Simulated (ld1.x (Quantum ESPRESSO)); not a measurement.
Building the PAW potential for Cm (PBE, non-relativistic).

Cm, PAW, made with ld1.x (Quantum ESPRESSO) 7.5 (PBE, non-relativistic). Core [Xe] 4f14 5d10, reference 5f7 6s2 6p6 6d1 7s1.75 7p0.25. Waves: 6s (bound): rcut 2.00, rcutus 2.45 bohr; 7s (bound): rcut 2.00, rcutus 2.45 bohr; 6p (bound): rcut 2.50, rcutus 3.15 bohr; 7p (bound): rcut 2.50, rcutus 3.15 bohr; 6d (bound): rcut 2.45, rcutus 2.95 bohr; 6d channel at 0.4 Ry: rcut 2.45, rcutus 2.95 bohr; 5f (bound): rcut 1.00, rcutus 1.10 bohr; 5f channel at -0.65 Ry: rcut 1.00, rcutus 1.10 bohr. Local part: all-electron potential smoothed inside 2.80 bohr (lloc = -1). Core correction: a·sin(br)/r model core inside 0.70 bohr. Augmentation charge: BESSEL, radius 1.00 bohr.

Poles of the logarithmic derivatives, all-electron (AE) and pseudo (PS). s: poles at -2.9, 1.8 (AE) and -2.9, 1.8 (PS) Ry. p: poles at -1.7, 2.7 (AE) and -1.7, -0.7, 1.9 (PS) Ry. d: poles at 0.2, 4.5 (AE) and 0.2 (PS) Ry. f: poles at -1.1, 2.5 (AE) and -1.1, 2.5 (PS) Ry. Test radius 3.42 bohr.

* Configuration tests: test run stopped at test 5 of 7 (negative rho)
* Lowest eigenvalue of the overlap operator: -1.14 (p channel); it is negative, so in a basis up to 400 Ry S is not positive definite and the file is unfit for use

The ghost test of this file was not conclusive. Its overlap operator is not positive definite in a basis up to 400 Ry (lowest eigenvalue s -0.09, p -1.14, d -0.25), so the file is unfit for use: the generalised eigenproblem breaks down once the basis is large enough, and its test numbers describe a broken file.

The run behind this needed 3.2 s (wall time) on one thread (processor not recorded).
